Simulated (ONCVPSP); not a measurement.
## PBE ONCV dataset for thulium (Tm), scalar-relativistic all-electron reference.

Input for ONCVPSP 4.0.1:

```
# ATOM AND REFERENCE CONFIGURATION
# atsym  z   nc   nv     iexc    psfile
  Tm 69.00    9    4        4      upf
#
#   n    l    f
    1    0    2.00
    2    0    2.00
    2    1    6.00
    3    0    2.00
    3    1    6.00
    3    2   10.00
    4    0    2.00
    4    1    6.00
    4    2   10.00
    4    3   13.00
    5    0    2.00
    5    1    6.00
    6    0    2.00
#
# PSEUDOPOTENTIAL AND OPTIMIZATION
# lmax
    3
#
#   l,   rc,      ep,       ncon, nbas, qcut
    0    2.15    0.00    4    8    5.20
    1    1.35    0.00    3    7    7.00
    2    2.25    0.25    4    8    4.80
    3    1.30    0.00    5   10   14.30
#
# LOCAL POTENTIAL
# lloc, lpopt,  rc(5),   dvloc0
    4    5    0.90    2.00
#
# VANDERBILT-KLEINMAN-BYLANDER PROJECTORs
# l, nproj, debl
    0    2    3.80
    1    2    1.00
    2    2    2.30
    3    2    3.30
#
# MODEL CORE CHARGE
# icmod, fcfact, rcfact
    3    4.75    1.60
#
# LOG DERIVATIVE ANALYSIS
# epsh1, epsh2, depsh
   -3.00    5.00    0.02
#
# OUTPUT GRID
# rlmax, drl
    6.00    0.01
#
# TEST CONFIGURATIONS
# ncnf
    4
# nvcnf
#   n    l    f
    4
    4    3   13.00
    5    0    2.00
    5    1    6.00
    6    0    1.00
#
    4
    4    3   13.00
    5    0    2.00
    5    1    6.00
    6    0    0.00
#
    4
    4    3   12.00
    5    0    2.00
    5    1    6.00
    6    0    0.00
#
    4
    4    3   13.00
    5    0    1.00
    5    1    6.00
    6    0    2.00
#
```

Command:

```bash
oncvpsp.x < Tm.dat > Tm.out
```

The program printed (shortened: citation, most of the input echo, consistency checks and plot data are left out):

```
ONCVPSP  (Optimized Norm-Conservinng Vanderbilt PSeudopotential)
scalar-relativistic version 4.0.1

#   n    l    f        energy (Ha)
    1    0    2.00    -2.1789361E+03
    2    0    2.00    -3.6761629E+02
    2    1    6.00    -3.2454971E+02
    3    0    2.00    -8.2619783E+01
    3    1    6.00    -6.9581215E+01
    3    2   10.00    -5.3496405E+01
    4    0    2.00    -1.6274944E+01
    4    1    6.00    -1.1991599E+01
    4    2   10.00    -6.3064426E+00
    4    3   13.00    -1.1362534E-01
    5    0    2.00    -1.9615323E+00
    5    1    6.00    -9.8861819E-01
    6    0    2.00    -1.4239114E-01

Reference configufation results
  iterations    39
  all-electron total energy (Ha)   -1.35674707D+04

Begin loop to  construct optimized pseudo wave functions
and semi-local pseudopoentials for all angular momenta

Calculating optimized projector #   1

 for l=   0

    Fraction of norm inside rc  0.971106
    Optimizing pswf for qcut=   5.20 a_B^-1,  ecut=  13.53 Ha
    Residual kinetic energy error=  1.12D-05 Ha

    Energy error per electron        Cutoff
         Ha          eV             Ha
         0.01000     0.27211        3.71
         0.00100     0.02721        8.88
         0.00010     0.00272       11.38
         0.00001     0.00027       14.75

Calculating optimized projector #   2

 for l=   0

    Fraction of norm inside rc  0.066584
    Optimizing pswf for qcut=   5.20 a_B^-1,  ecut=  13.53 Ha
    Residual kinetic energy error=  1.60D-05 Ha

    Energy error per electron        Cutoff
         Ha          eV             Ha
         0.01000     0.27211        2.74
         0.00100     0.02721        8.20
         0.00010     0.00272       11.39
         0.00001     0.00027       14.97

   Wellstate for l =  1  n =  6
     eigenvalue =   0.0114
     asymptotic potential =   0.5114
     half-point radius =  9.5674

Calculating optimized projector #   1

 for l=   1

    Fraction of norm inside rc  0.453777
    Optimizing pswf for qcut=   6.99 a_B^-1,  ecut=  24.46 Ha
    Residual kinetic energy error=  3.00D-04 Ha

    Energy error per electron        Cutoff
         Ha          eV             Ha
         0.01000     0.27211       15.81
         0.00100     0.02721       21.63
         0.00010     0.00272       50.78
         0.00001     0.00027      117.06

Calculating optimized projector #   2

 for l=   1

    Fraction of norm inside rc  0.031136
    Optimizing pswf for qcut=   6.99 a_B^-1,  ecut=  24.46 Ha
    Residual kinetic energy error=  3.49D-05 Ha

    Energy error per electron        Cutoff
         Ha          eV             Ha
         0.01000     0.27211        4.75
         0.00100     0.02721       16.30
         0.00010     0.00272       22.10
         0.00001     0.00027       40.36

WARNING wellstate: moderately localized bound state found for n= 5 l=  2
WARNING scattering state with energy  0.05000000
WARNING will be used for the first projector

   Wellstate for l =  2  n =  5
     eigenvalue =   0.0500
     asymptotic potential =   0.5500
     half-point radius =  3.8157

   Wellstate for l =  2  n =  7
     eigenvalue =   2.3500
     asymptotic potential =   2.8500
     half-point radius =  3.9270

Calculating optimized projector #   1

 for l=   2

    Fraction of norm inside rc  0.538244
    Optimizing pswf for qcut=   4.80 a_B^-1,  ecut=  11.53 Ha
    Residual kinetic energy error=  1.01D-04 Ha

    Energy error per electron        Cutoff
         Ha          eV             Ha
         0.01000     0.27211        7.01
         0.00100     0.02721        9.39
         0.00010     0.00272       11.86
         0.00001     0.00027       37.64

Calculating optimized projector #   2

 for l=   2

    Fraction of norm inside rc  0.166500
    Optimizing pswf for qcut=   4.80 a_B^-1,  ecut=  11.53 Ha
    Residual kinetic energy error=  1.35D-03 Ha

    Energy error per electron        Cutoff
         Ha          eV             Ha
         0.01000     0.27211        8.96
         0.00100     0.02721       11.83
         0.00010     0.00272       19.76
         0.00001     0.00027       48.48

   Wellstate for l =  3  n =  6
     eigenvalue =   3.1864
     asymptotic potential =   3.6864
     half-point radius =  2.9414

Calculating optimized projector #   1

 for l=   3

    Fraction of norm inside rc  0.872266
    Optimizing pswf for qcut=  14.31 a_B^-1,  ecut= 102.36 Ha
    Residual kinetic energy error=  1.09D-04 Ha

    Energy error per electron        Cutoff
         Ha          eV             Ha
         0.01000     0.27211       77.72
         0.00100     0.02721       88.02
         0.00010     0.00272      112.35

Calculating optimized projector #   2

 for l=   3

    Fraction of norm inside rc  0.092397
    Optimizing pswf for qcut=  14.31 a_B^-1,  ecut= 102.36 Ha
    Residual kinetic energy error=  3.59D-05 Ha

    Energy error per electron        Cutoff
         Ha          eV             Ha
         0.01000     0.27211       76.05
         0.00100     0.02721       88.40
         0.00010     0.00272       98.07
         0.00001     0.00027      163.03

Construct Vanderbilt / Kleinmman-Bylander projectors

B matrix Hermiticity error, ll=   0
   1   2    1.5638E-04

  Orthonormal projector coefficients  1.6424E+01  1.2854E+00

B matrix Hermiticity error, ll=   1
   1   2    6.7324E-05

  Orthonormal projector coefficients  1.3975E+01  1.4342E+00

B matrix Hermiticity error, ll=   2
   1   2   -1.6414E-04

  Orthonormal projector coefficients  9.5386E+00  1.1206E+00

B matrix Hermiticity error, ll=   3
   1   2   -6.9165E-04

  Orthonormal projector coefficients -1.6600E+01 -6.0872E+00

Model core correction analysis
  based on d2Exc/dn_idn_j

d2excae - all-electron derivatives

   -1.959653D-02   -1.196146D-02   -8.914784D-03   -1.183171D-03
   -1.196127D-02   -2.614099D-02   -2.264826D-02   -1.373691D-03
   -8.914613D-03   -2.264820D-02   -2.335342D-02   -2.697725D-03
   -1.182917D-03   -1.373294D-03   -2.696728D-03   -2.762024D-02

d2excps - pseudofunction derivatives with no core correction

   -3.586452D-02   -2.034498D-02   -1.106723D-02   -1.707490D-03
   -2.034518D-02   -2.311958D-02   -2.074858D-02   -1.317617D-03
   -1.106707D-02   -2.074833D-02   -2.440954D-02   -2.593675D-03
   -1.707284D-03   -1.317053D-03   -2.592676D-03   -2.761873D-02

rms 2nd derivative error    5.199322E-03

rmatch, rhocmatch    0.6721   56.0951

Teter function model core charge with specified parameters

d2excps - pseudofunction derivatives with core correction

   -1.976748D-02   -1.261534D-02   -8.532791D-03   -1.194197D-03
   -1.261529D-02   -1.734931D-02   -1.784495D-02   -9.827068D-04
   -8.532656D-03   -1.784477D-02   -2.225630D-02   -2.457249D-03
   -1.193974D-03   -9.822979D-04   -2.456250D-03   -2.759445D-02

rms 2nd derivative error    2.808920E-03

Pseudoatom total energy -211.321073

Diagnostic tests using Vanderbilt-Kleinman-Bylander pseudopotentials
  1 or more projectors used as specified by nproj input data

   l    rcore       rmatch      e in        delta e   norm test  slope test

   0   2.1580738   2.2235976  -1.9615323   0.0000018   1.0001871   1.0001760
   0   2.1580738   2.2235976  -0.1423911   0.0000011   1.0000198   1.0000156

   1   1.3533926   1.3944845  -0.9886182   0.0000494   1.0001092   1.0003526
   1   1.3533926   1.3944845   0.0113818   0.0001630   1.0003015   1.0003015

   2   2.2503608   2.3186866   0.0500000   0.0000015   1.0000579   1.0000579
   2   2.2503608   2.3186866   2.3500000   0.0000380   1.0002119   1.0002119

   3   1.3056775   1.3453207  -0.1136253  -0.0000004   1.0003353   1.0003296
   3   1.3056775   1.3453207   3.1863747   0.0001642   1.0003458   1.0003458

 Testing for bound ghosts
   n   l    E NL Schr. Eq   E Basis Diag.   E Cutoff

       0                       -4.847715     56.89  WARNING - GHOST(-)
   1   0       -1.961530       -1.961527     56.89
   2   0       -0.142390       -0.112902     56.89

   2   1       -0.988569       -0.985544    120.80

   3   2       -0.028993       -0.010488     67.89

   4   3       -0.113626       -0.111552    358.53

 Testing for highly-localized positive-energy ghosts
       l    <radius>/rc     E Basis Diag.   E Cutoff

       1        0.676042        4.619257    120.80  WARNING - GHOST(+)

Test configuration 0

   n   l     f        eae           eps        diff
   1   0  2.0000-2178.93609947
   2   0  2.0000 -367.61628985
   2   1  6.0000 -324.54971349
   3   0  2.0000  -82.61978265
   3   1  6.0000  -69.58121505
   3   2 10.0000  -53.49640534
   4   0  2.0000  -16.27494387
   4   1  6.0000  -11.99159863
   4   2 10.0000   -6.30644257
   4   3 13.0000   -0.11362534   -0.11362576   -4.15D-07
   5   0  2.0000   -1.96153229   -1.96153047    1.83D-06
   5   1  6.0000   -0.98861819   -0.98856881    4.94D-05
   6   0  2.0000   -0.14239114   -0.14239008    1.06D-06

    Total energies and differences
      AE_ref= -1.35674707D+04  AE_tst= -1.35674707D+04  dif=  0.00D+00
      PS_ref= -2.11321073D+02  PS_tst= -2.11321073D+02  dif=  7.17D-10
      PSP excitation error= -7.17D-10

Test configuration 1

   n   l     f        eae           eps        diff
   1   0  2.0000-2179.18145025
   2   0  2.0000 -367.86067234
   2   1  6.0000 -324.79423569
   3   0  2.0000  -82.86282491
   3   1  6.0000  -69.82428369
   3   2 10.0000  -53.73959894
   4   0  2.0000  -16.51851293
   4   1  6.0000  -12.23538089
   4   2 10.0000   -6.55051365
   4   3 13.0000   -0.35825179   -0.35868165   -4.30D-04
   5   0  2.0000   -2.20891240   -2.20819399    7.18D-04
   5   1  6.0000   -1.23549232   -1.23508745    4.05D-04
   6   0  1.0000   -0.33684283   -0.33675218    9.06D-05

    Total energies and differences
      AE_ref= -1.35674707D+04  AE_tst= -1.35672322D+04  dif=  2.38D-01
      PS_ref= -2.11321073D+02  PS_tst= -2.11083732D+02  dif=  2.37D-01
      PSP excitation error=  1.08D-03

Test configuration 2

   n   l     f        eae           eps        diff
   1   0  2.0000-2179.47041479
   2   0  2.0000 -368.14770883
   2   1  6.0000 -325.08147354
   3   0  2.0000  -83.14768073
   3   1  6.0000  -70.10917674
   3   2 10.0000  -54.02468626
   4   0  2.0000  -16.80419009
   4   1  6.0000  -12.52137679
   4   2 10.0000   -6.83692581
   4   3 13.0000   -0.64510349   -0.64656980   -1.47D-03
   5   0  2.0000   -2.49923713   -2.49767845    1.56D-03
   5   1  6.0000   -1.52370586   -1.52280191    9.04D-04

    Total energies and differences
      AE_ref= -1.35674707D+04  AE_tst= -1.35667874D+04  dif=  6.83D-01
      PS_ref= -2.11321073D+02  PS_tst= -2.10639071D+02  dif=  6.82D-01
      PSP excitation error=  1.31D-03

Test configuration 3

psatom: WARNING lschvkbb convergence error n,l,iter=   4   3   3
ea(ii),et,emin,emax -1.136258E-01 -1.249883E-01 -1.249883E-01 -1.249883E-01
run_config: WARNING for fully non-local PS atom, stg. 1
 WARNING no output for configuration 4

Test configuration 4

   n   l     f        eae           eps        diff
   1   0  2.0000-2179.43854714
   2   0  2.0000 -368.10054811
   2   1  6.0000 -325.03579627
   3   0  2.0000  -83.08502058
   3   1  6.0000  -70.04679789
   3   2 10.0000  -53.96355315
   4   0  2.0000  -16.74904545
   4   1  6.0000  -12.46834323
   4   2 10.0000   -6.78580433
   4   3 13.0000   -0.58644844   -0.60381260   -1.74D-02
   5   0  1.0000   -2.42605476   -2.43014750   -4.09D-03
   5   1  6.0000   -1.42795670   -1.42648805    1.47D-03
   6   0  2.0000   -0.39768401   -0.39745554    2.28D-04

    Total energies and differences
      AE_ref= -1.35674707D+04  AE_tst= -1.35652837D+04  dif=  2.19D+00
      PS_ref= -2.11321073D+02  PS_tst= -2.09132560D+02  dif=  2.19D+00
      PSP excitation error= -1.56D-03
```

Note: ghosts flagged at negative energy: s at -131.9 eV; GHOST(+) flagged for p at 125.7 eV. A true bound ghost makes a file unfit for plane-wave use.

The run took about 7.2 s on one core of a shared server CPU.
